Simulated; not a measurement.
Values are calculated unless marked as measured or tabulated.
The nobelium ion No21+, 81 electrons, occupied as [Hg] 5f1 (the NIST ground configuration).

Level of theory: scalar-relativistic Kohn-Sham, LB94 model potential, spin-polarised, spherical densities, finite nucleus; open shells are filled with parallel spins first (spin-orbit coupling, left out, can overturn this in heavy ions); Fermi nuclear charge, rms radius 5.9 fm (estimated from 0.836 A^(1/3) + 0.57 fm) (a radial shooting solver on a logarithmic mesh with Libxc functionals).

Energy parts (hartree):
| part | energy |
|---|---|
| kinetic | 45119.0193 |
| electron-nucleus | -92779.9995 |
| Hartree | 11816.2243 |
(The LB94 potential has no energy functional, so no total or exchange-correlation energy is given.)

Orbitals (lengths in bohr, moments of r in powers of bohr; r(max) is where P^2 peaks):
orbital	occ.	eigenvalue (hartree)	r(max)	<1/r>
1s up	1	-5545.472	0.006625	150.0
1s down	1	-5545.472	0.006625	150.0
2s up	1	-1096.586	0.04079	35.44
2s down	1	-1096.586	0.04079	35.44
2p up	3	-876.8998	0.03609	27.67
2p down	3	-876.9002	0.03609	27.67
3s up	1	-299.9723	0.1165	12.90
3s down	1	-299.9693	0.1165	12.90
3p up	3	-240.4018	0.1220	10.77
3p down	3	-240.3977	0.1220	10.77
3d up	5	-196.7524	0.1003	9.850
3d down	5	-196.7497	0.1003	9.851
4s up	1	-94.36515	0.2582	5.658
4s down	1	-94.35756	0.2582	5.657
4p up	3	-75.00464	0.2812	4.822
4p down	3	-75.00025	0.2812	4.822
4d up	5	-58.36712	0.2835	4.355
4d down	5	-58.36336	0.2836	4.354
4f up	7	-41.82491	0.2408	4.029
4f down	7	-41.81883	0.2408	4.028
5s up	1	-35.53825	0.5176	2.700
5s down	1	-35.53570	0.5175	2.701
5p up	3	-28.99465	0.5788	2.306
5p down	3	-28.98585	0.5787	2.308
5d up	5	-22.90852	0.6339	2.012
5d down	5	-22.89449	0.6336	2.013
5f up	1	-16.97300	0.6968	1.709
5f down	0	-16.95474	0.6962	1.711
6s up	1	-17.78970	0.9721	1.425
6s down	1	-17.76507	0.9718	1.425
6p up	0	-15.30028	1.091	1.255
6p down	0	-15.27658	1.091	1.255
7s up	0	-10.86115	1.624	0.8928
7s down	0	-10.84735	1.624	0.8918

The highest occupied level is 5f up at -461.86 eV. The electron density at the nucleus is 1.641e+07 e/bohr^3 (large components only). Summed over all electrons, <r^2> = 14.32 bohr^2, which gives a Langevin (diamagnetic) susceptibility term of -11.3 x 10^-6 cm^3/mol. The density falls to 0.001 e/bohr^3 at r = 1.88 bohr.

Timing: the run behind this took 0.4 s of wall time on one thread (processor not recorded).
